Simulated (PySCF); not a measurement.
Predicted microwave data (PBE0/pcSseg-1 in PySCF (dipole) on a GFN2-xTB geometry, gas phase) for one isomer of C6H12F2Si:

| Quantity | Value |
| --- | --- |
| Rotational constants | A = 2068, B = 1006, C = 829.5 MHz |
| Dipole components | \|μa\| = 0.26 D, \|μb\| = 1.86 D, \|μc\| = 1.34 D |
| Inertial defect | -137.66 u·Å² |
| κ | -0.72 |

**Question.** Which candidate fits, each taken in the one conformer that was computed?
A. `[CH3:1][CH2:2][CH2:3][Si@@H:4]([F:5])[CH2:6]/[CH:7]=[CH:8]/[F:9]` with C1–C2–C3–Si4 66°, C2–C3–Si4–F5 49°, C3–Si4–C6–C7 63°, Si4–C6–C7–C8 -110°
B. `[CH3:1][CH2:2]/[C:3](=[CH:4]/[SiH2:5][CH2:6][F:7])[CH2:8][F:9]` with C1–C2–C3–C4 -92°, C3–C4–Si5–C6 175°, C4–Si5–C6–F7 56°, C2–C3–C8–F9 -167°
C. `[CH3:1][C@@:2]1([F:3])[CH2:4][C@@H:5]([F:6])[CH2:7][CH2:8][SiH2:9]1` with C1–C2–C4–C5 -176°, C2–C4–C5–F6 172°, C4–C5–C7–C8 70°, C5–C7–C8–Si9 -58°
D. `[CH3:1][C@@:2]1([F:3])[CH2:4][CH2:5][CH2:6][Si@H:7]([F:8])[CH2:9]1` with C1–C2–C4–C5 60°, C2–C4–C5–C6 68°, C4–C5–C6–Si7 -53°, C5–C6–Si7–F8 156°
E. `[CH3:1][CH:2]([CH3:3])[Si@H:4]([F:5])[CH2:6]/[CH:7]=[CH:8]/[F:9]` with C1–C2–Si4–F5 59°, C2–Si4–C6–C7 -62°, Si4–C6–C7–C8 113°
F. `[CH2:1]=[C:2]([CH3:3])[C@@H:4]([CH3:5])[CH2:6][SiH:7]([F:8])[F:9]` with C1–C2–C4–C5 126°, C2–C4–C6–Si7 54°, C4–C6–Si7–F8 58°

**Answer.** D. It is C[C@@]1(F)CCC[Si@H](F)C1, an asymmetric top, point group C1. The candidates at the same level (rigid rotor, commonest isotopes):

```csv
SMILES,A (MHz),B (MHz),C (MHz),μa (D),μb (D),μc (D),Δ (u·Å²),point group,rotor
CC(C)[Si@H](F)C/C=C/F,1909,689.9,580.9,0.19,0.59,0.21,-127.32,C1,asymmetric top
CC/C(=C/[SiH2]CF)CF,1810,725.1,557.1,2.56,0.05,1.46,-69.00,C1,asymmetric top
CCC[Si@@H](F)C/C=C/F,1917,618.2,506.7,0.36,0.51,0.42,-83.77,C1,asymmetric top
C[C@@]1(F)C[C@@H](F)CC[SiH2]1,1781,1176,859.0,1.20,1.31,1.18,-125.25,C1,asymmetric top
C=C(C)[C@@H](C)C[SiH](F)F,2018,811.2,742.9,2.80,0.65,0.90,-193.14,C1,asymmetric top
C[C@@]1(F)CCC[Si@H](F)C1,2068,1006,829.5,0.26,1.86,1.34,-137.66,C1,asymmetric top
```

`C=C(C)[C@@H](C)C[SiH](F)F` has B 19 % too low; `CCC[Si@@H](F)C/C=C/F` has C 39 % too low; `C[C@@]1(F)C[C@@H](F)CC[SiH2]1` has B 17 % too high; `CC(C)[Si@H](F)C/C=C/F` has B 31 % too low; `CC/C(=C/[SiH2]CF)CF` has C 33 % too low. No structure here is proved a minimum.

Run times: 6 timed runs behind this (PBE0/pcSseg-1 NMR shielding; inputs of 21 atoms) took 41 to 84 s of wall time each (median 56 s), on one thread of various Arm Neoverse processors. The hosts were shared with other jobs.
